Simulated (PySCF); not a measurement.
Two species compared at the same levels of theory.

First species: C3H5BO2.
Geometry (PBE0-D3(BJ)/def2-SVP, Å), atoms numbered from 1 in this order:
```xyz
11
C3H5BO2 angstrom
C     -2.5366   -0.1836    0.2580
C     -1.1022    0.0236    0.1812
C      0.0989    0.2165    0.1164
B      1.6211    0.4218    0.0338
O      2.4817   -0.6369   -0.0346
O      2.1309    1.6777    0.0278
H     -2.9682    0.3746    1.1035
H     -2.7853   -1.2480    0.3903
H     -3.0314    0.1683   -0.6608
H      2.0206   -1.4805   -0.0270
H      3.0930    1.6588   -0.0288
```

Second species: C8H6O2.
SMILES: `C1=COC(C2=COC=C2)=C1`

Levels: CAM-B3LYP/def2-SVPD for dipole moment, HOMO energy, LUMO energy, HOMO–LUMO gap, static isotropic polarisability and electronic spatial extent ⟨r²⟩ about the centre of nuclear charge; TDDFT CAM-B3LYP/def2-SVPD for lowest singlet excitation; TDA CAM-B3LYP/def2-SVPD for lowest triplet excitation (Tamm–Dancoff); ΔSCF CAM-B3LYP/def2-SVPD for vertical ionisation energy; PBE0-D3(BJ)/def2-SVP for rotational constant A and rotational constant C. Geometries: PBE0-D3(BJ)/def2-SVP. All species are isolated and taken at one optimised geometry, non-relativistic unless stated. Electronic properties by PySCF.

The conformers computed, where there is a choice (atom-mapped SMILES and torsion angles):
- `[CH3:1][C:2]#[C:3][B:4]([OH:5])[OH:6]`: H–O5–B4–C3 0°, H–O6–B4–C3 180°
- `[cH:1]1[cH:2][o:3][c:4](-[c:5]2[cH:6][cH:7][o:8][cH:9]2)[cH:10]1`: O3–C4–C5–C6 180°

```
                                                         property    column X   column Y
                                                    dipole moment      1.10 D     2.03 D
                                                      HOMO energy    -7.20 eV   -9.08 eV
                                                      LUMO energy     0.47 eV    0.64 eV
                                                    HOMO–LUMO gap     7.67 eV    9.72 eV
                                        lowest singlet excitation     5.08 eV    5.52 eV
                         lowest triplet excitation (Tamm–Dancoff)     3.22 eV    4.76 eV
                                  static isotropic polarisability     97.8 au    58.6 au
                                       vertical ionisation energy     7.85 eV   10.09 eV
electronic spatial extent ⟨r²⟩ about the centre of nuclear charge  1501 bohr²  817 bohr²
                                            rotational constant A   4.694 GHz  9.742 GHz
                                            rotational constant C   0.716 GHz  1.389 GHz
```

Which column belongs to which species?

Column X is the second species and column Y the first. The first has 11 atoms and 44 electrons, the second 16 and 70.

How does each property change from the first species to the second?

dipole moment -0.93 D; HOMO energy +1.88 eV; LUMO energy -0.17 eV; HOMO–LUMO gap -2.05 eV; lowest singlet excitation -0.44 eV; lowest triplet excitation (Tamm–Dancoff) -1.54 eV; static isotropic polarisability +39.2 au; vertical ionisation energy -2.24 eV; electronic spatial extent ⟨r²⟩ about the centre of nuclear charge +684 bohr²; rotational constant A -5.048 GHz; rotational constant C -0.673 GHz.

On the first: No computed singlet falls in the visible range (750 to 380 nm, 1.65 to 3.26 eV); S1 lies 2.26 eV above its blue end. The vertical singlet–triplet gap S1 − T1 is 0.76 eV (TDDFT singlet less Tamm–Dancoff triplet; S1: HOMO→LUMO+1, weight 0.96; T1: HOMO−1→LUMO+1, weight 0.85).

On the second: The vertical singlet–triplet gap S1 − T1 is 1.86 eV (TDDFT singlet less Tamm–Dancoff triplet; S1: HOMO→LUMO, weight 0.96; T1: HOMO→LUMO, weight 0.89).

Wall-clock times with 11 to 16 atoms in the input: PBE0-D3(BJ)/def2-SVP geometry optimisation (2 runs), 15 to 74 s each; TDDFT CAM-B3LYP/def2-SVPD (2 runs), 56 s to 2.5 min each. They ran on one thread (processor not recorded). The times give a sense of scale, and aren't a controlled comparison.
